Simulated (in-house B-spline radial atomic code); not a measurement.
Whole-atom quantities along the 39-electron series, configuration 1s2 2s2 2p6 3s2 3p6 3d10 4s2 4p6 4d3/2(3). Breit and QED terms are first order and not part of the total energy; the density at the nucleus is averaged over the nuclear charge. Computed with a radial B-spline atomic code at the basis-set limit: Dirac-Hartree-Fock, jj configuration that fills j = l - 1/2 first, finite nuclei.

For ions that NIST doesn't list, the configuration is carried over from the isoelectronic series.

```json
{"ion": "Lr64+", "Z": "103", "E/Z² (Eh)": "-3.23", "Σ<r²> (bohr²)": "1.1579", "n(0)/Z³ (bohr⁻³)": "12.26", "Lamb diamagnetic shielding (ppm)": "14802.4", "repulsion over attraction": "0.063996", "Breit energy (eV)": "1455.34", "vacuum polarisation (eV)": "-437.23"}
{"ion": "Rf65+", "Z": "104", "E/Z² (Eh)": "-3.2459", "Σ<r²> (bohr²)": "1.1263", "n(0)/Z³ (bohr⁻³)": "12.965", "Lamb diamagnetic shielding (ppm)": "15082.2", "repulsion over attraction": "0.063095", "Breit energy (eV)": "1508.67", "vacuum polarisation (eV)": "-466.36"}
{"ion": "Db66+", "Z": "105", "E/Z² (Eh)": "-3.2621", "Σ<r²> (bohr²)": "1.0959", "n(0)/Z³ (bohr⁻³)": "13.72", "Lamb diamagnetic shielding (ppm)": "15369.5", "repulsion over attraction": "0.0622", "Breit energy (eV)": "1563.75", "vacuum polarisation (eV)": "-497.57"}
{"ion": "Sg67+", "Z": "106", "E/Z² (Eh)": "?", "Σ<r²> (bohr²)": "?", "n(0)/Z³ (bohr⁻³)": "?", "Lamb diamagnetic shielding (ppm)": "?", "repulsion over attraction": "?", "Breit energy (eV)": "?", "vacuum polarisation (eV)": "?"}
{"ion": "Bh68+", "Z": "107", "E/Z² (Eh)": "-3.2954", "Σ<r²> (bohr²)": "1.0382", "n(0)/Z³ (bohr⁻³)": "15.397", "Lamb diamagnetic shielding (ppm)": "15968.4", "repulsion over attraction": "0.060427", "Breit energy (eV)": "1679.38", "vacuum polarisation (eV)": "-566.88"}
{"ion": "Hs69+", "Z": "108", "E/Z² (Eh)": "?", "Σ<r²> (bohr²)": "?", "n(0)/Z³ (bohr⁻³)": "?", "Lamb diamagnetic shielding (ppm)": "?", "repulsion over attraction": "?", "Breit energy (eV)": "?", "vacuum polarisation (eV)": "?"}
{"ion": "Mt70+", "Z": "109", "E/Z² (Eh)": "-3.3298", "Σ<r²> (bohr²)": "0.98438", "n(0)/Z³ (bohr⁻³)": "17.245", "Lamb diamagnetic shielding (ppm)": "16601.7", "repulsion over attraction": "0.058676", "Breit energy (eV)": "1802.76", "vacuum polarisation (eV)": "-646.21"}
{"ion": "Ds71+", "Z": "110", "E/Z² (Eh)": "-3.3475", "Σ<r²> (bohr²)": "0.95878", "n(0)/Z³ (bohr⁻³)": "18.242", "Lamb diamagnetic shielding (ppm)": "16932.4", "repulsion over attraction": "0.057808", "Breit energy (eV)": "1867.56", "vacuum polarisation (eV)": "-690.12"}
{"ion": "Rg72+", "Z": "111", "E/Z² (Eh)": "-3.3656", "Σ<r²> (bohr²)": "0.93401", "n(0)/Z³ (bohr⁻³)": "19.401", "Lamb diamagnetic shielding (ppm)": "17275.1", "repulsion over attraction": "0.05694", "Breit energy (eV)": "1934.7", "vacuum polarisation (eV)": "-737.84"}
{"ion": "Cn73+", "Z": "112", "E/Z² (Eh)": "-3.384", "Σ<r²> (bohr²)": "0.91004", "n(0)/Z³ (bohr⁻³)": "20.588", "Lamb diamagnetic shielding (ppm)": "17628", "repulsion over attraction": "0.056077", "Breit energy (eV)": "2004.1", "vacuum polarisation (eV)": "-788.79"}
{"ion": "Fl75+", "Z": "114", "E/Z² (Eh)": "?", "Σ<r²> (bohr²)": "?", "n(0)/Z³ (bohr⁻³)": "?", "Lamb diamagnetic shielding (ppm)": "?", "repulsion over attraction": "?", "Breit energy (eV)": "?", "vacuum polarisation (eV)": "?"}
{"ion": "Mc76+", "Z": "115", "E/Z² (Eh)": "-3.4418", "Σ<r²> (bohr²)": "0.84257", "n(0)/Z³ (bohr⁻³)": "24.803", "Lamb diamagnetic shielding (ppm)": "18762.6", "repulsion over attraction": "0.0535", "Breit energy (eV)": "2227.58", "vacuum polarisation (eV)": "-966.79"}
{"ion": "Lv77+", "Z": "116", "E/Z² (Eh)": "-3.462", "Σ<r²> (bohr²)": "0.82146", "n(0)/Z³ (bohr⁻³)": "26.392", "Lamb diamagnetic shielding (ppm)": "19167.8", "repulsion over attraction": "0.052646", "Breit energy (eV)": "2307.52", "vacuum polarisation (eV)": "-1035.3"}
{"ion": "Ts78+", "Z": "117", "E/Z² (Eh)": "-3.4827", "Σ<r²> (bohr²)": "0.80099", "n(0)/Z³ (bohr⁻³)": "28.162", "Lamb diamagnetic shielding (ppm)": "19589.2", "repulsion over attraction": "0.051791", "Breit energy (eV)": "2390.54", "vacuum polarisation (eV)": "-1109.64"}
{"ion": "Og79+", "Z": "118", "E/Z² (Eh)": "-3.5039", "Σ<r²> (bohr²)": "0.78113", "n(0)/Z³ (bohr⁻³)": "30.073", "Lamb diamagnetic shielding (ppm)": "20027", "repulsion over attraction": "0.050937", "Breit energy (eV)": "2476.71", "vacuum polarisation (eV)": "-1189.92"}
```

Problem. Fill in the row of Sg67+.

Solution. E/Z² (Eh): -3.2786; Σ<r²> (bohr²): 1.0666; n(0)/Z³ (bohr⁻³): 14.53; Lamb diamagnetic shielding (ppm): 15664.7; repulsion over attraction: 0.061311; Breit energy (eV): 1620.62; vacuum polarisation (eV): -531.01.

Problem. Fill in the row of Hs69+.

Solution. E/Z² (Eh): -3.3125; Σ<r²> (bohr²): 1.0108; n(0)/Z³ (bohr⁻³): 16.358; Lamb diamagnetic shielding (ppm): 16281.4; repulsion over attraction: 0.059546; Breit energy (eV): 1740.13; vacuum polarisation (eV): -605.53.

Problem. Fill in the row of Fl75+.

Solution. E/Z² (Eh): -3.4221; Σ<r²> (bohr²): 0.86435; n(0)/Z³ (bohr⁻³): 23.254; Lamb diamagnetic shielding (ppm): 18370.5; repulsion over attraction: 0.054359; Breit energy (eV): 2150.38; vacuum polarisation (eV): -902.72.

Problem. With what power of Z does the column «Σ<r²> (bohr²)» change over this range?

Solution. A fit of the logarithm of its size against log Z from Z = 103 to 118 has slope -2.89. Unscreened non-relativistic hydrogenic orbitals would give -2.

Timing: 15 timed runs behind this took 0.32 to 0.53 s of wall time each (median 0.5 s), on one thread (processor not recorded).
